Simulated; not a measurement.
Program: an electronic-structure code.

Input:

```yaml
crystal:
  periodic: [false, false, false]
  atoms:
    - { symbol: Ge, position_ang: [-0.011065, -0.013739, 0.03073] }
    - { symbol: O, position_ang: [0.060143, -0.209056, 1.798661] }
    - { symbol: H, position_ang: [-0.809547, -0.021688, 2.205994] }
    - { symbol: H, position_ang: [1.435883, 0.038248, -0.489811] }
    - { symbol: O, position_ang: [-1.038253, 1.403406, -0.351875] }
    - { symbol: H, position_ang: [-1.655293, 1.188726, -1.08028] }
    - { symbol: F, position_ang: [-0.846268, -1.380297, -0.71312] }
basis:
  gaussian: { orbitals: def2-SVP }
hamiltonian:
  xc: blyp
  dispersion: d4
md:
  timestep: 0.5
  n_steps: 25
  ensemble: nvt_langevin
  temperature: 200.0
  initial_velocities: maxwell_boltzmann
  seed: 87547
  friction: 0.001
  dt: 0.5
```

Launched with:

```bash
$ dft run input.yaml --threads 1 --pin off --max-ram 2048MiB --backend cpu --events-out ev --progress --plain --runs-dir out
```

What happens when this is run?

The program refused the input.

```
Error: YAML parse error: error: line 24 column 3: unknown field `dt`, expected one of timestep, n_steps, ensemble, temperature, temperature_schedule, friction, pressure, stress_2d, fix_cell, beads, quantum_up_to, nose_hoover, initial_velocities, initial_site_velocities, seed, constraints, density_extrapolation, masses
  --> <input>:24:3
   |
22 |   seed: 87547
23 |   friction: 0.001
24 |   dt: 0.5
   |   ^ unknown field `dt`, expected one of timestep, n_steps, ensemble, temperature, temperature_schedule, friction, pressure, stress_2d, fix_cell, beads, quantum_up_to, nose_hoover, initial_velocities, initial_site_velocities, seed, constraints, density_extrapolation, masses
```

The BLYP-D4/def2-SVP dynamics run behind this (7 atoms in its input) lasted 0.02 s of wall time on one thread of Arm Neoverse V2. The host was shared with other jobs. The program was a development build.
